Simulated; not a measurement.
Question: Ac8+, configuration [Hg] 6p1. Method: Dirac Kohn-Sham, PBE, spin-unpolarised, spherical densities, finite nucleus; open shells fill j = l - 1/2 first; Fermi nuclear charge, rms radius 5.6697 fm; computed with a radial shooting solver on a logarithmic mesh with Libxc functionals. Some entries of the table are withheld. Estimate them.

orbital,occ.,eigenvalue (hartree),<1/r> (bohr^-1)
1s1/2,2,-3926.823,115.6
2s1/2,2,-727.1034,29.03
2p1/2,2,-701.0602,29.00
2p3/2,4,-581.6394,21.93
3s1/2,2,-183.9237,10.60
3p1/2,2,(1),10.51
3p3/2,4,(2),8.650
3d3/2,4,-125.3215,(3)
3d5/2,6,-119.6944,(4)
4s1/2,2,-48.31811,4.535
4p1/2,2,-42.96310,4.427
4p3/2,4,-35.97535,3.786
4d3/2,4,-27.32180,3.602
4d5/2,6,-26.02550,3.465
4f5/2,6,-14.68695,3.183
4f7/2,8,-14.36015,3.131
5s1/2,2,-13.05571,1.985
5p1/2,2,-11.03172,1.874
5p3/2,4,-9.45161,1.642
5d3/2,4,-6.47148,(5)
5d5/2,6,-6.23701,(6)
6s1/2,2,-4.62859,(7)
6p1/2,1,-3.97768,0.8245
6p3/2,0,-3.62271,0.7462
5f5/2,0,-3.16149,0.9572
5f7/2,0,-3.13150,0.9442
7s1/2,0,-2.36788,0.4974

Answer: 
(1) 3p1/2 eigenvalue (hartree): -171.9678
(2) 3p3/2 eigenvalue (hartree): -144.6993
(3) 3d3/2 <1/r> (bohr^-1): 8.552
(4) 3d5/2 <1/r> (bohr^-1): 8.163
(5) 5d3/2 <1/r> (bohr^-1): 1.423
(6) 5d5/2 <1/r> (bohr^-1): 1.376
(7) 6s1/2 <1/r> (bohr^-1): 0.8982

Timing: the run behind this needed 0.19 s on one thread (processor not recorded).
